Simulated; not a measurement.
Reaction (ligand exchange at a Ga–F bond): `C[O][Ga]([NH2])[F]` + NH₃ → `C[O][Ga]([NH2])[NH2]` + H–F

Gas-phase electronic energies from the program, PBE0-D4/def2-TZVP geometries. CBS: MP2 limit from def2 TZ/QZ plus the TZ coupled-cluster correction, frozen cores. This one scheme is used for every species. Functionals use def2-TZVPP. B3LYP here is the variant with VWN-RPA as its local correlation; programs differ in this. For Ga outer-core shells are correlated without core-valence functions, which leaves a few kJ/mol of doubt a bond. Scalar relativity is left out up to krypton. One conformer a species, not always the lowest.

| level | ΔE (kcal/mol) | difference from CCSD(T)/CBS |
| --- | --- | --- |
| PBE-D4 | 14.0 | 2.3 |
| r2SCAN-D4 | 15.2 | 3.5 |
| PBE0-D4 | 13.3 | 1.6 |
| B3LYP-D4 | 14.6 | 2.9 |
| ωB97X-V | 14.9 | 3.2 |
| ωB97M-V | 14.4 | 2.7 |
| B2PLYP | 15.3 | 3.6 |
| PBE | 15.0 | 3.3 |
| r2SCAN | 15.5 | 3.8 |
| PBE0 | 14.2 | 2.5 |
| B3LYP | 16.2 | 4.5 |
| HF/def2-TZVPP | 17.2 | 5.5 |
| MP2/def2-TZVPP | 12.8 | 1.1 |
| SCS-MP2/def2-TZVPP | 14.1 | 2.4 |
| CCSD/def2-TZVPP | 13.7 | 2.0 |
| CCSD(T)/def2-TZVPP | 13.4 | 1.7 |
| HF/def2-QZVPP | 17.4 | 5.7 |
| MP2/def2-QZVPP | 12.0 | 0.3 |
| SCS-MP2/def2-QZVPP | 13.4 | 1.7 |
| HF/CBS(def2) | 17.5 | 5.8 |
| MP2/CBS(def2) | 11.2 | -0.5 |
| CCSD/CBS(def2) | 12.0 | 0.3 |
| CCSD(T)/CBS | 11.7 | 0 |

Largest T1 diagnostic among the species: 0.013.

From PBE to PBE0 (25 % exact exchange), in def2-TZVPP and without D4, ΔE moves by −0.8 kcal/mol. In def2-TZVPP, CCSD(T) changes the Hartree–Fock value by −3.8 kcal/mol (the triples alone add −0.3 kcal/mol) and MP2 changes it by −4.4 kcal/mol. The D4 term adds −1.6 kcal/mol with B3LYP and −0.9 kcal/mol with PBE0; it sums over pairs of atoms, weighted by their polarisabilities, and B3LYP, whose exchange is more repulsive, gets the larger term.

CCSD(T)/CBS has its own doubt, a few kJ/mol and more with outer-core shells, so smaller differences from it don't rank the levels.

Wall-clock times of runs on species here (2 to 12 atoms): B97M-V/def2-TZVPP single point (3 runs), 0.45 to 24 s each on 2 to 4 threads; r2SCAN-D4/def2-TZVPP single point (4 runs), 0.5 to 17 s each on 2 to 4 threads; wB97X-V/def2-TZVPP single point (4 runs), 0.4 to 27 s each on 2 to 4 threads; MP2/def2-QZVPP single point (2 runs), 7.5 to 75 s each on 2 to 4 threads, plus one NVIDIA H100 GPU for one of the runs. They ran on AMD EPYC 7R13 or Intel Xeon at 2.5 GHz (where recorded). Some hosts and some GPUs were shared with other jobs. The program was a development build.
